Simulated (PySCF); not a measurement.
**A survey of $^{31}$P NMR shifts**

[PySCF 2.14: structure optimised with GFN2-xTB; GIAO PBE0/pcSseg-1 shieldings; averaged over atoms made equivalent by symmetry, fast rotation or ring inversion; one computed conformer; relativity neglected; no solvent model]

Shieldings were converted by a linear fit to measured shifts: $^{31}$P (scatter 18.1 ppm rms vs H3PO4, solution or neat liquid). Occasional misses reach two or three times the rms, and more in compound classes unlike the fitted ones.

Give the $^{31}$P shifts of `N#C[C@@H]1CCN[SiH2][Si@H]1P`, `CS[Si@](C)([SiH3])P`, `CCCC[Si@@H](P)SC`, `CC[SiH2]S[SiH2]P`, `C[SiH2][Si@@H](P)SC`, `CS[C@H]([SiH3])[SiH2]P`, `C[Si@H](P)CS[SiH3]`, `CSC[SiH2][SiH2]P`.

Results:


```tsv
compound	environment	δ (ppm)
N#C[C@@H]1CCN[SiH2][Si@H]1P	phosphorus bonded to Si, 2 H	-241.4
CS[Si@](C)([SiH3])P	phosphorus bonded to Si, 2 H	-216.7
CCCC[Si@@H](P)SC	phosphorus bonded to Si, 2 H	-242.6
CC[SiH2]S[SiH2]P	phosphorus bonded to Si, 2 H	-239.1
C[SiH2][Si@@H](P)SC	phosphorus bonded to Si, 2 H	-242.2
CS[C@H]([SiH3])[SiH2]P	phosphorus bonded to Si, 2 H	-255.8
C[Si@H](P)CS[SiH3]	phosphorus bonded to Si, 2 H	-243.2
CSC[SiH2][SiH2]P	phosphorus bonded to Si, 2 H	-249.4
```

Run times: 8 timed runs behind this (PBE0/pcSseg-1 NMR shielding; inputs of 17 to 23 atoms) needed 31 to 99 s of wall time each (median 53 s), on one thread of Arm Neoverse N1 or Arm Neoverse V1. The hosts were shared with other jobs.
